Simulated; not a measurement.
The same ligand exchange along the group Mg, Zn, Cd.

Calculated with an electronic-structure code (gas phase, PBE0-D4/def2-TZVP geometries, no zero-point term in ΔE). CCSD(T)/CBS adds triple-zeta CCSD(T) − MP2 to the extrapolated MP2 energy (def2 sets, frozen cores). This one scheme is used for every species. def2 core potentials past Kr. For Cd, Mg outer-core shells are correlated without core-valence functions, which leaves a few kJ/mol of doubt a bond. Scalar relativity is left out up to krypton. One conformer a species, not always the lowest.

| reaction | MP2/CBS(def2) (eV) | CCSD(T)/CBS(def2) (eV) |
| --- | --- | --- |
| `[CH3][Mg][NH2]` + CH₃OH → `C[O][Mg][NH2]` + CH₄ | -1.46 | -1.40 |
| `[CH3][Zn][NH2]` + CH₃OH → `C[O][Zn][NH2]` + CH₄ | -0.49 | -0.50 |
| `[CH3][Cd][NH2]` + CH₃OH → `C[O][Cd][NH2]` + CH₄ | -0.15 | -0.21 |

Largest T1 diagnostic: 0.016, for `C[O][Zn][NH2]`.

Wall-clock times of runs on species here: PBE0-D4/def2-TZVP vibrational analysis (8 runs), 1.7 to 92 s each. They ran on 2 to 4 threads of various AMD EPYC and Arm Neoverse processors (where recorded). Some shared hosts; development build.
